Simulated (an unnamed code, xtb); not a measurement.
One start relaxed at several levels (xtb for GFN2-xTB, else the unnamed code in def2-TZVP; the unnamed code runs unrestricted): [Si(Me)2]+ (intended: bonds 6 C–H, 2 C–Si), all coordinates scaled by 0.88.

```xyz
9

Si     0.3419     0.7263     0.7697
C     -1.1493     0.6020    -0.0321
H     -1.8641     0.5378     0.6035
H     -1.2174    -0.1517    -0.6234
H     -1.3141     1.3922    -0.5492
C      1.1692    -0.5775     0.0701
H      1.4017    -0.3806    -0.8404
H      0.6465    -1.3826     0.0662
H      1.9858    -0.7658     0.5355
```
Charge +1, spin multiplicity 2.

Bonds are judged by distance (1.2 times the sum of covalent radii, 1.32 for bridging hydrogen, 1.5 where pieces are held stiffly; atoms across a flat four-ring of two O, N, S or halogen bridges, and doubly bridged s-block atoms, are not joined).

The multiplicity alone is fixed; the levels may sit in different spatial states.

```
level     first stationary point  lowering from it (kcal/mol)  final structure  point group  C–Si bonds (Å)   C–H bonds (Å)  lowest mode (cm⁻¹)  rough cost (core-s, shared machine)
--------  ----------------------  ---------------------------  ---------------  -----------  --------------  --------------  ------------------  -----------------------------------
GFN2-xTB                 minimum                          0.0       same bonds           C2           1.888  1.092 to 1.093                  39                                    -
PBE                      minimum                          0.0       same bonds           C2           1.845  1.097 to 1.108                  55                                  200
PBE0                     minimum                          0.0       same bonds           C2           1.833  1.090 to 1.101                  55                                  300
```

GFN2-xTB: This xTB method has no spin polarisation; the multiplicity only sets the occupations.
PBE, PBE0: At the end point <S²> = 0.75.
